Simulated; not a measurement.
Results of a calculation; reference values are marked as such.
Ionisation of neutral nobelium, [Rn] 5f14 7s2, to [Rn] 5f14 7s1 as the strength of local exchange is varied. Code: a radial shooting solver on a logarithmic mesh with Libxc functionals. Model: scalar-relativistic Kohn-Sham, Slater X-alpha exchange (alpha = 2/3 is LDA exchange), no correlation, spin-unpolarised, spherical densities, point nucleus.

| alpha | E(No) (hartree) | exchange (hartree) | IE (eV) | -e of the level emptied (eV) | <r> of it (bohr) |
|---|---|---|---|---|---|
| 0.667 | -36564.0565 | -543.9682 | 6.237 | 3.470 (7s) | 3.811 |
| 0.826 | -36695.3191 | -676.2397 | 7.130 | 4.281 (7s) | 3.642 |
| 0.932 | -36783.1083 | -764.9705 | 7.760 | 4.863 (7s) | 3.538 |
| 0.956 | -36803.0163 | -785.1214 | 7.906 | 4.999 (7s) | 3.516 |
| 1.043 | -36875.2787 | -858.3571 | 8.447 | 5.505 (7s) | 3.437 |

NIST Atomic Spectra Database: 6.626 eV (measured). The Delta-SCF value meets it near alpha = 0.74. Spin polarisation and multiplet splitting are left out, so open shells lie too high by an amount that depends on their filling.

Beside tabulated values, note that spin-unpolarised runs miss the spin-polarisation part of the exchange energy of open shells, and scalar-relativistic runs lack spin-orbit coupling.

Cost: 10 timed runs behind this needed 0.21 to 0.24 s of wall time each (median 0.22 s), on one thread (processor not recorded).
